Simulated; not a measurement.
Reactions of `COB(N)F`.

Gas-phase electronic energies from the program, PBE0-D4/def2-TZVP geometries. CBS: MP2 limit from def2 TZ/QZ plus the TZ coupled-cluster correction, frozen cores. Small cases extrapolate CCSD(T) itself. DFT in def2-TZVPP. B3LYP here is the variant with VWN-RPA as its local correlation; programs differ in this. No spin–orbit coupling; open shells (•) take unrestricted orbitals. Spin–orbit coupling would lower the free atoms: a little for B, C, F, O. Elements past krypton have def2 core potentials. Bonds to Se, Sn are less sure, by a few kJ/mol each and by 10 to 20 or more in all where they break to atoms, as the def2 sets lack core-valence functions. Scalar relativity is left out up to krypton. Each species was taken in one conformer, which may not be the lowest.

| reaction | B3LYP-D4 (kJ/mol) |
| --- | --- |
| `COB(N)F` → `N[B]F`• + `C[O]`• | 558 |
| `COB(N)F` + `[SeH][SnH3]` → `C[Se][SnH3]` + `NB(O)F` | -34 |
| `COB(N)F` + `O[SiH3]` → `COB(F)O[SiH3]` + NH₃ | -30 |
| `COB(N)F` + H₂O → `COB(N)O` + H–F | 27 |
| `COB(N)F` → B• + C• + F• + 5 H• + N• + O• | 4145 |
| `COB(N)F` + H₂ → `COBF` + NH₃ | 80 |

**Question.** Give the CCSD(T)/CBS values in the same order. (Best estimate.)

**Answer.** The calculation gave: 593, -41, -31, 24, 4127, 77 kJ/mol.

Largest T1 diagnostic: 0.019, for `C[O]`•.

Extrapolated directly: `COB(N)F` → B• + C• + F• + 5 H• + N• + O•.

Wall-clock times of runs on species here (2 to 12 atoms): PBE0-D4/def2-TZVPP single point (14 runs), 0.05 to 4.3 s each; PBE0-D4/def2-TZVP vibrational analysis (13 runs), 0.15 s to 3.4 min each. They ran on 2 to 4 threads of AMD EPYC 7R13 or Arm Neoverse V1 (where recorded). Some hosts were shared with other jobs. The program was a development build.
